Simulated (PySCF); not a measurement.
Hs⁹⁵⁺: ionisation energy

Hs⁹⁵⁺ [Ne] 3s2 3p1 (2P) → Hs⁹⁶⁺ [Ne] 3s2 (1S), as a difference of total energies. Calculation: PySCF 2.14, in an even-tempered Gaussian basis (16 s from 40 bohr⁻², ratio 2.5; 13 p from 52 bohr⁻², ratio 2.5; 4 d from 190 bohr⁻², ratio 2.7; 4 f from 290 bohr⁻², ratio 2.7); scalar relativity by spin-free X2C-1e. Correlated levels: outer shells: 1s2 frozen; virtual orbitals above 40 to 60 times the deepest correlated orbital energy dropped. The calculations carry no spin-orbit coupling.

```json
{"method": "UHF", "ionisation energy (eV)": "15914.6"}
{"method": "LDA", "ionisation energy (eV)": "15914.4"}
{"method": "PBE", "ionisation energy (eV)": "15918.5"}
{"method": "PBE0", "ionisation energy (eV)": "15917.8"}
{"method": "r2SCAN", "ionisation energy (eV)": "15918.2"}
{"method": "revPBE", "ionisation energy (eV)": "15918.4"}
{"method": "BHandHLYP", "ionisation energy (eV)": "15918.3"}
{"method": "MP2 (outer shells)", "ionisation energy (eV)": "15915.5"}
{"method": "SCS-MP2 (outer shells)", "ionisation energy (eV)": "15915.5"}
```

A first-order spin-orbit estimate (lowest level to lowest level, LS coupling) adds 1358.6 eV.

Breit and QED terms and the two-electron picture change are absent.

First order in ζ underestimates the shift of j = l − 1/2 levels at high Z.

For comparison: 17700 ± 400 eV (theoretical estimate listed by NIST; NIST Atomic Spectra Database, ionization energies).
